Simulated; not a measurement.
The numbers below are computed, except where a source is named.
All-electron atom: Og13+ in [Hg] 5f14 6p5 6d6 (not the ground configuration). Code: a radial shooting solver on a logarithmic mesh with Libxc functionals. Model: scalar-relativistic Kohn-Sham, PBE, spin-polarised, spherical densities, finite nucleus; open shells are filled with parallel spins first (spin-orbit coupling, left out, can overturn this in heavy ions); Fermi nuclear charge, rms radius 6.14 fm (estimated from 0.836 A^(1/3) + 0.57 fm).

Normalised radial functions P(r) = r R(r), r in bohr:

| r | 6s down | 5f down |
|---|---|---|
| 0.0004929 | 0.1489 | 0.0000 |
| 0.0006575 | 0.1696 | 0.0000 |
| 0.0008769 | 0.1903 | 0.0000 |
| 0.00116 | 0.2094 | 0.0000 |
| 0.001547 | 0.2258 | 0.0000 |
| 0.002064 | 0.2358 | 0.0000 |
| 0.002753 | 0.2349 | 0.0000 |
| 0.003672 | 0.2172 | 0.0000 |
| 0.004897 | 0.1758 | 0.0001 |
| 0.006479 | 0.1072 | 0.0002 |
| 0.008642 | 0.0054 | 0.0005 |
| 0.01153 | -0.1204 | 0.0015 |
| 0.01537 | -0.2450 | 0.0039 |
| 0.0205 | -0.3202 | 0.0102 |
| 0.02735 | -0.2823 | 0.0256 |
| 0.03648 | -0.0883 | 0.0611 |
| 0.04826 | 0.2070 | 0.1327 |
| 0.06437 | 0.4352 | 0.2687 |
| 0.08585 | 0.3270 | 0.4806 |
| 0.1145 | -0.1655 | 0.7269 |
| 0.1527 | -0.5927 | 0.8647 |
| 0.2037 | -0.3183 | 0.6736 |
| 0.2695 | 0.5011 | 0.0580 |
| 0.3595 | 0.8059 | -0.8072 |
| 0.4794 | -0.0849 | -1.3994 |
| 0.6395 | -1.1951 | -1.3637 |
| 0.8529 | -1.3303 | -0.8730 |
| 1.138 | -0.7123 | -0.3674 |
| 1.505 | -0.2054 | -0.0991 |
| 2.007 | -0.0270 | -0.0139 |
| 2.677 | -0.0014 | -0.0008 |
| 3.571 | 0.0000 | 0.0000 |

6s down: eigenvalue -420.72 eV, 5 radial nodes at r = 0.00876, 0.0399, 0.105, 0.229, 0.470 bohr, <r> = 0.788 bohr, 90 % of the charge inside 1.10 bohr. 5f down: eigenvalue -358.32 eV, 1 radial node at r = 0.275 bohr, <r> = 0.602 bohr, 90 % of the charge inside 0.890 bohr.

Cost: the calculation behind this took 0.46 s of wall time on one thread (processor not recorded).
